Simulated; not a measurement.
Species: neutral copernicium. Configuration: [Hg] 5f14 6p4 6d10 7s2 6f2 (a chosen configuration; the ground configuration is not known).

All-electron calculation, Dirac Kohn-Sham, PBEsol, spin-unpolarised, spherical densities, point nucleus; open shells fill j = l - 1/2 first. Program: a radial shooting solver on a logarithmic mesh with Libxc functionals.

Energy parts (eV):
total: -1292783.21
kinetic: 1893896.01
electron-nucleus: -3625712.25
Hartree: 457930.90
exchange-correlation: -18897.87

Orbitals (lengths in bohr, moments of r in powers of bohr; r(max) is where P^2 peaks; r(90%) holds 90 % of the orbital's charge):
orbital	occ.	eigenvalue (eV)	<r^2>	<r^4>	r(90%)	r(max)
1s1/2	2	-192926.0	0.0001386	6.077e-08	0.0186	0.005189
2s1/2	2	-39224.70	0.001973	7.298e-06	0.0647	0.03436
2p1/2	2	-37974.78	0.001281	3.864e-06	0.0548	0.02250
2p3/2	4	-27072.22	0.002434	0.00001174	0.0728	0.03459
3s1/2	2	-10507.30	0.01310	0.0002649	0.158	0.09922
3p1/2	2	-9957.892	0.01151	0.0002163	0.151	0.09054
3p3/2	4	-7320.927	0.01751	0.0004814	0.184	0.1140
3d3/2	4	-6557.450	0.01281	0.0002894	0.163	0.08612
3d5/2	6	-6110.180	0.01432	0.0003536	0.171	0.09181
4s1/2	2	-3009.182	0.05905	0.004995	0.328	0.2201
4p1/2	2	-2752.242	0.05759	0.004863	0.326	0.2150
4p3/2	4	-2001.397	0.08183	0.009672	0.387	0.2579
4d3/2	4	-1630.542	0.07765	0.009158	0.383	0.2439
4d5/2	6	-1510.226	0.08450	0.01078	0.399	0.2548
4f5/2	6	-1023.373	0.07237	0.008831	0.381	0.2082
4f7/2	8	-988.0004	0.07537	0.009527	0.388	0.2128
5s1/2	2	-792.5649	0.2286	0.07255	0.636	0.4387
5p1/2	2	-680.3207	0.2385	0.08010	0.653	0.4438
5p3/2	4	-465.3187	0.3356	0.1584	0.774	0.5246
5d3/2	4	-310.1414	0.3788	0.2098	0.833	0.5422
5d5/2	6	-279.9483	0.4129	0.2494	0.870	0.5648
5f5/2	6	-97.1516	0.5697	0.5380	1.05	0.6081
5f7/2	8	-90.7948	0.5970	0.5931	1.08	0.6205
6s1/2	2	-157.8957	0.9453	1.248	1.29	0.8691
6p1/2	2	-117.9232	1.085	1.677	1.40	0.9145
6p3/2	2	-72.3822	1.639	3.876	1.72	1.106
6d3/2	4	-27.9401	2.675	11.36	2.26	1.311
6d5/2	6	-24.0675	3.038	14.78	2.41	1.385
6f5/2	2	-0.5947	122.8	23860	15.5	9.331
6f7/2	0	-0.5923	123.5	24080	15.5	9.359
7s1/2	2	-23.4916	5.209	39.46	3.08	1.938

The highest occupied level is 6f5/2 at -0.595 eV. The density falls to 0.001 e/bohr^3 at r = 3.91 bohr.

Time and hardware: the run behind this took 0.54 s of wall time on one thread (processor not recorded).
